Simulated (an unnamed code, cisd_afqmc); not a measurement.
Species: HSeF, charge 0, singlet. HSeF (selenohypofluorous acid, SMILES F[SeH]).
B3LYP-D3(BJ)/def2-TZVP minimum from the unnamed code:
```
Se
F 1 1.7714
H 1 1.4778 2 94.25
```

Atomisation energy term by term, kcal/mol (programs: unnamed code, cisd_afqmc). UHF or UKS for unpaired electrons; spin-orbit terms are left out. Correlated methods leave the cores frozen (noble-gas shells, and filled d and f shells in the p block). No relativity. AFQMC/CISD: phaseless, guided by CISD from CCSD amplitudes; bars are statistical, one sigma. Outlying blocks are dropped, and bars are widened where a walk drifts. Over all cases where full CI ran beside it in this data, AFQMC minus full CI had a median of +0.1 mEh and passed +0.4 mEh in a tenth of the cases. CBS(X,Y): correlation extrapolated as X^-3, Hartree-Fock from the larger set (Q,5: extrapolated as (X+1)exp(-9√X)). A bracket is a step between two methods taken in the basis named. For partners of very few electrons the exact lower level stands in for a higher one.

```tsv
term	basis	kcal/mol
Hartree-Fock	CBS(cc-pVQZ,cc-pV5Z)	86.60
CCSD correlation	CBS(cc-pVQZ,cc-pV5Z)	68.44
(T)	CBS(cc-pVQZ,cc-pV5Z)	5.54
CCSDT(Q) - CCSD(T)	cc-pVQZ	0.20
CCSDTQ - CCSDT(Q)	cc-pVDZ	-0.04
minus zero-point energy	B3LYP-D3(BJ)/def2-TZVP, harmonic	-5.55
sum: D0		155.2
```

The step beyond CCSD(T) by other levels: CCSDTQ in cc-pVDZ 0.48; AFQMC/CISD in cc-pVDZ 0.96 ± 0.23; CCSDT(Q) in cc-pVDZ 0.53; CCSDT(Q) in cc-pVTZ 0.24 kcal/mol.
